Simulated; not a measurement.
The numbers below are computed, except where a source is named.
Sn2+, 48 electrons, occupied as [Kr] 4d10 5p2 (not the ground configuration).

Code: a radial shooting solver on a logarithmic mesh with Libxc functionals. Model: Dirac Kohn-Sham, revPBE, spin-unpolarised, spherical densities, point nucleus; open shells are shared between the two j in proportion to 2j + 1.

Energy parts (hartree):
total: -6177.85845
kinetic: 6505.30470
electron-nucleus: -14961.02938
Hartree: 2442.77090
exchange-correlation: -164.90466

Orbitals (lengths in bohr, moments of r in powers of bohr):
[
 {"orbital": "1s1/2", "occ.": "2", "eigenvalue (hartree)": "-1066.351", "<1/r>": "53.10", "<r^4>": "3.405e-06", "small-component weight": "3.37e-02"},
 {"orbital": "2s1/2", "occ.": "2", "eigenvalue (hartree)": "-161.5685", "<1/r>": "12.31", "<r^4>": "0.0005912", "small-component weight": "7.14e-03"},
 {"orbital": "2p1/2", "occ.": "2", "eigenvalue (hartree)": "-150.9499", "<1/r>": "12.29", "<r^4>": "0.0003812", "small-component weight": "7.16e-03"},
 {"orbital": "2p3/2", "occ.": "4", "eigenvalue (hartree)": "-142.4747", "<1/r>": "11.45", "<r^4>": "0.0004481", "small-component weight": "6.83e-03"},
 {"orbital": "3s1/2", "occ.": "2", "eigenvalue (hartree)": "-31.78737", "<1/r>": "4.352", "<r^4>": "0.02644", "small-component weight": "2.06e-03"},
 {"orbital": "3p1/2", "occ.": "2", "eigenvalue (hartree)": "-27.47693", "<1/r>": "4.260", "<r^4>": "0.02567", "small-component weight": "2.01e-03"},
 {"orbital": "3p3/2", "occ.": "4", "eigenvalue (hartree)": "-25.92908", "<1/r>": "4.053", "<r^4>": "0.02913", "small-component weight": "1.92e-03"},
 {"orbital": "3d3/2", "occ.": "4", "eigenvalue (hartree)": "-18.31936", "<1/r>": "3.899", "<r^4>": "0.02491", "small-component weight": "1.80e-03"},
 {"orbital": "3d5/2", "occ.": "6", "eigenvalue (hartree)": "-17.99989", "<1/r>": "3.845", "<r^4>": "0.02592", "small-component weight": "1.78e-03"},
 {"orbital": "4s1/2", "occ.": "2", "eigenvalue (hartree)": "-5.66740", "<1/r>": "1.705", "<r^4>": "0.8551", "small-component weight": "5.55e-04"},
 {"orbital": "4p1/2", "occ.": "2", "eigenvalue (hartree)": "-4.23486", "<1/r>": "1.589", "<r^4>": "1.130", "small-component weight": "4.95e-04"},
 {"orbital": "4p3/2", "occ.": "4", "eigenvalue (hartree)": "-3.95698", "<1/r>": "1.522", "<r^4>": "1.293", "small-component weight": "4.68e-04"},
 {"orbital": "4d3/2", "occ.": "4", "eigenvalue (hartree)": "-1.71178", "<1/r>": "1.239", "<r^4>": "3.360", "small-component weight": "3.27e-04"},
 {"orbital": "4d5/2", "occ.": "6", "eigenvalue (hartree)": "-1.67290", "<1/r>": "1.222", "<r^4>": "3.537", "small-component weight": "3.20e-04"},
 {"orbital": "5p1/2", "occ.": "0.666667", "eigenvalue (hartree)": "-0.72083", "<1/r>": "0.4977", "<r^4>": "85.08", "small-component weight": "6.44e-05"},
 {"orbital": "5p3/2", "occ.": "1.33333", "eigenvalue (hartree)": "-0.69343", "<1/r>": "0.4803", "<r^4>": "95.95", "small-component weight": "6.08e-05"}
]

The highest occupied level is 5p3/2 at -18.869 eV. Summed over all electrons, <r^2> = 38.67 bohr^2, which gives a Langevin (diamagnetic) susceptibility term of -30.6 x 10^-6 cm^3/mol. The density falls to 0.001 e/bohr^3 at r = 4.08 bohr.

The calculation behind this took 0.15 s of wall time on one thread (processor not recorded).
